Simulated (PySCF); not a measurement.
Species: C7H8OSSi.
Structure used (GFN2-xTB), in Å, numbered top down from 1:
```
atom  x, y, z in Å
C1    -2.807   -1.318   -0.276
C2    -1.562   -0.852   -0.245
S3    -0.238   -1.672   -1.119
C4     0.925   -0.539   -0.583
Si5    2.773   -0.556   -1.008
C6     0.392    0.435    0.217
C7     1.304    1.412    0.711
O8     2.496    1.387    0.431
C9    -1.040    0.330    0.454
C10   -1.784    1.170    1.180
H11   -3.061   -2.203   -0.831
H12   -3.606   -0.827    0.252
H13    3.083    0.590   -1.851
H14    3.540   -0.859    0.192
H15    2.861   -1.752   -1.876
H16    0.910    2.204    1.364
H17   -2.842    1.030    1.304
H18   -1.350    2.024    1.670
```

Probes without a nucleus sit at each ring's centroid and 1 Å off its mean plane on both sides; NICS is minus the shielding there, NICSzz its component along the normal. Level: GIAO PBE0/pcSseg-1 (PySCF, non-relativistic, gas phase) on the GFN2-xTB geometry, one conformer.

Ring bond lengths (Å), with Mayer bond orders in brackets: C2–S3 1.786 (1.02), S3–C4 1.710 (1.16), C4–C6 1.368 (1.57), C6–C9 1.455 (0.97), C9–C2 1.469 (0.94).

Task: Give the NICS values of each ring in ppm.

Result: 
| ring | type | NICS(0) | NICS(1), two faces | NICS(1)zz, two faces | rms pucker (Å) | centre to ring atoms, mean (Å) |
| --- | --- | --- | --- | --- | --- | --- |
| C2–S3–C4–C6–C9 | 5-membered ring with S; bonds drawn aromatic by RDKit's count | -1.0 | -3.5 / -3.5 | -1.1 / -1.1 | 0.00 | 1.32 |

Task: What can be read from them?

Result: 
- C2–S3–C4–C6–C9: mean NICS(1)zz -1.1 ppm, near zero. That is too small in size for a clear verdict by the NICS criterion.

Task: How equal are the bonds by HOMA? HOMA takes Krygowski's 1993 parameters.

Result: 
- C2–S3–C4–C6–C9: HOMA 0.17; the largest term is that of C9–C2, α(R − Ropt)² = 1.68. The geometric and the magnetic index point the same way.

Task: List the ring angles and the Hirshfeld charges of the ring atoms.

Result: 
- C2–S3–C4–C6–C9: C2 109.8° (-0.011 e), S3 92.7° (+0.109 e), C4 113.0° (-0.073 e), C6 115.3° (-0.050 e), C9 109.3° (-0.009 e); sum 540.0° against 540° for a flat convex ring.

Task: What are the shieldings of the ring atoms and their hydrogens in the same run (means over atoms taken as equivalent)?

Result: 
| atoms | environment | σ isotropic (ppm) |
| --- | --- | --- |
| C2 | unsaturated ring carbon | 26.2 |
| S3 | ring sulfur | 287.3 |
| C4 | unsaturated ring carbon | -2.4 |
| C6 | unsaturated ring carbon | 43.5 |
| C9 | unsaturated ring carbon | 38.8 |

Time: 42 s; peak memory 1.1 GiB. Hardware: an Intel Xeon 6975P-C with one thread, no GPU, on a shared host. This is the whole shielding run at PBE0/pcSseg-1, SCF included.
